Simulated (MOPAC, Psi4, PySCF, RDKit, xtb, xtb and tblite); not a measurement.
Two geometries of SMILES [GeH3][CH2]Cc1ccccc1, relaxed at GFN2-xTB with one dihedral held; other torsions can differ between them too.

Structure A

```
21

Ge    -2.4589     0.6623     0.7442
C     -1.8809     0.1850    -1.0827
C     -0.8370    -0.9329    -1.1467
C      0.4188    -0.5264    -0.4344
C      0.5779    -0.7953     0.9190
C      1.7106    -0.3764     1.5939
C      2.6991     0.3222     0.9221
C      2.5488     0.5975    -0.4263
C      1.4153     0.1765    -1.0986
H     -2.8835    -0.5461     1.5186
H     -1.4144     1.3709     1.5405
H     -3.6483     1.5705     0.6732
H     -1.4832     1.0798    -1.5663
H     -2.7636    -0.1171    -1.6520
H     -0.6152    -1.1606    -2.1932
H     -1.2473    -1.8335    -0.6822
H     -0.1881    -1.3525     1.4440
H      1.8228    -0.5963     2.6457
H      3.5840     0.6504     1.4472
H      3.3170     1.1426    -0.9558
H      1.3029     0.3933    -2.1521
```

Structure B

```
21

Ge    -2.6377     0.6111     0.7775
C     -1.8675     0.6117    -1.0513
C     -0.8355    -0.4885    -1.2719
C      0.4404    -0.3626    -0.4820
C      0.6968     0.6754     0.4009
C      1.8900     0.7296     1.1036
C      2.8466    -0.2537     0.9340
C      2.6032    -1.2957     0.0539
C      1.4126    -1.3471    -0.6441
H     -1.9772    -0.3979     1.6591
H     -2.5221     1.9435     1.4513
H     -4.0981     0.2758     0.7526
H     -1.4284     1.5842    -1.2776
H     -2.6810     0.4641    -1.7646
H     -0.5718    -0.5233    -2.3355
H     -1.2896    -1.4558    -1.0293
H     -0.0261     1.4670     0.5451
H      2.0697     1.5473     1.7863
H      3.7759    -0.2106     1.4825
H      3.3433    -2.0701    -0.0867
H      1.2267    -2.1636    -1.3286
```

Question: Which is lower in energy at the level B3LYP-D3(BJ)/def2-SVP // GFN2-xTB in Psi4, and by how much?

Answer: A is lower, by 8.10 kJ/mol (dihedral C2–C3–C4–C5: 90° in A, 0° in B).

E(B) − E(A) in kJ/mol at the other levels, on the same two geometries: GFN2-xTB (xtb and tblite) 9.66; B3LYP/def2-SVP // GFN2-xTB (Psi4) 6.69; PBE/def2-SVP // GFN2-xTB (Psi4) 6.12; PBE-D3(BJ)/def2-SVP // GFN2-xTB (Psi4) 7.00; UFF // GFN2-xTB (RDKit) 25.51; PM7, restricted, heats of formation // GFN2-xTB (MOPAC) 8.45; PM6, restricted, heats of formation // GFN2-xTB (MOPAC) 8.91; GFN1-xTB // GFN2-xTB (xtb) 11.16; restricted B3LYP/6-31G*, spherical d, density fitting // GFN2-xTB (PySCF) 7.73; restricted LDA (SVWN5)/6-31G*, spherical d, density fitting // GFN2-xTB (PySCF) 5.54; restricted Hartree-Fock/6-31G*, spherical d, density fitting // GFN2-xTB (PySCF) 9.52; restricted B3LYP/3-21G, density fitting // GFN2-xTB (PySCF) 10.98.
